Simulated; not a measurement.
Consider the ligand exchange at a Zn–C bond: `C[CH](C)[Zn][OH]` + CH₃SH → `C[S][Zn][OH]` + propane.

Gas-phase electronic energies from the program, PBE0-D4/def2-TZVP geometries. CCSD(T)/CBS adds triple-zeta CCSD(T) − MP2 to the extrapolated MP2 energy (def2 sets, frozen cores). This one scheme is used for every species. Functionals use def2-TZVPP. B3LYP here is the variant with VWN-RPA as its local correlation; programs differ in this. Scalar relativity is left out up to krypton. Each species was taken in one conformer, which may not be the lowest.

Task: Is it downhill or uphill in electronic energy at CCSD(T)/CBS, and by how much? (Best estimate.)

Result: Computed: Downhill: ΔE = -115.4 kJ/mol.

Task: What do these levels give: PBE-D4, r2SCAN-D4, PBE0-D4, ωB97X-V, B3LYP, SCS-MP2/def2-TZVPP, CCSD/def2-TZVPP, HF/def2-QZVPP, MP2/def2-QZVPP, SCS-MP2/def2-QZVPP, HF/CBS(def2), MP2/CBS(def2)? (Estimate.)

Result: Computed: PBE-D4 -106.7, r2SCAN-D4 -113.7, PBE0-D4 -114.1, ωB97X-V -113.7, B3LYP -114.1, SCS-MP2/def2-TZVPP -109.3, CCSD/def2-TZVPP -111.3, HF/def2-QZVPP -140.5, MP2/def2-QZVPP -111.9, SCS-MP2/def2-QZVPP -114.2, HF/CBS(def2) -140.8, MP2/CBS(def2) -114.3 kJ/mol.

Largest T1 diagnostic among the species: 0.015.

In def2-TZVPP, CCSD(T) changes the Hartree–Fock value by +30.4 kJ/mol (the triples alone add +3.3 kJ/mol) and MP2 changes it by +31.6 kJ/mol. From PBE to PBE0 (25 % exact exchange), in def2-TZVPP and without D4, ΔE moves by −7.2 kJ/mol.

Wall times of runs on species here (6 to 13 atoms): PBE0-D4/def2-TZVPP single point (4 runs), 0.35 to 6 s each on 2 to 4 threads; wB97X-V/def2-TZVPP single point (4 runs), 0.9 to 14 s each on 2 to 4 threads; MP2/def2-QZVPP single point, 22 s on 2 threads; PBE0-D4/def2-TZVP vibrational analysis (3 runs), 7.5 s to 5.4 min each on 2 to 4 threads. They ran on various Arm Neoverse and Intel Xeon processors (where recorded). Some hosts were shared, and the program was a development build.
